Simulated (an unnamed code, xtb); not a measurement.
One start relaxed at several levels (xtb for GFN2-xTB, else the unnamed code in def2-SVP; the unnamed code runs restricted): [H7O7Si2]+ (intended: SMILES O[Si](O)(O)O[Si](O)(O)[OH2+]), every atom displaced at random, sigma 0.10 A.

```xyz
16

O      1.4792     2.1767    -1.3221
Si     0.2793     0.8336    -1.3016
O      1.5643    -0.5353    -1.1346
O     -0.7338     0.7807    -2.3668
O     -0.3457     0.8306     0.2347
Si    -0.8386    -0.3682     1.1099
O     -2.0048    -1.5425     1.0454
O     -0.7458    -0.0953     2.8515
O      0.6909    -1.6260     1.1398
H      0.7393     3.1022    -1.0437
H      2.3500    -0.4807    -1.6107
H     -0.8007     0.9805    -3.1365
H     -2.9451    -1.1678     1.0837
H     -0.2532     0.7275     3.0349
H      0.4719    -2.5255     1.1972
H      1.0931    -1.0905     0.2188
```
Charge +1, spin multiplicity 1.

PBE started from a stationary point reached with GFN2-xTB; PBE0 started from a stationary point reached with GFN2-xTB. Bonds are judged by distance (1.2 times the sum of covalent radii, 1.32 for bridging hydrogen, 1.5 where pieces are held stiffly; atoms across a flat four-ring of two O, N, S or halogen bridges, and doubly bridged s-block atoms, are not joined).

```json
[
 {"level": "GFN2-xTB", "first stationary point": "minimum", "lowering from it (kcal/mol)": "0.0", "final structure": "same bonds", "point group": "C1", "O–Si bonds (Å)": "1.586 to 1.792", "O–H bonds (Å)": "0.954 to 1.017", "lowest mode (cm⁻¹)": "42", "rough cost (core-s, shared machine)": "-"},
 {"level": "PBE", "first stationary point": "minimum", "lowering from it (kcal/mol)": "0.0", "final structure": "same bonds", "point group": "C1", "O–Si bonds (Å)": "1.626 to 1.780", "O–H bonds (Å)": "0.974 to 1.134", "lowest mode (cm⁻¹)": "47", "rough cost (core-s, shared machine)": "700 (from a pre-relaxed start)"},
 {"level": "PBE0", "first stationary point": "minimum", "lowering from it (kcal/mol)": "0.0", "final structure": "same bonds", "point group": "C1", "O–Si bonds (Å)": "1.608 to 1.773", "O–H bonds (Å)": "0.962 to 1.081", "lowest mode (cm⁻¹)": "48", "rough cost (core-s, shared machine)": "1000 (from a pre-relaxed start)"}
]
```
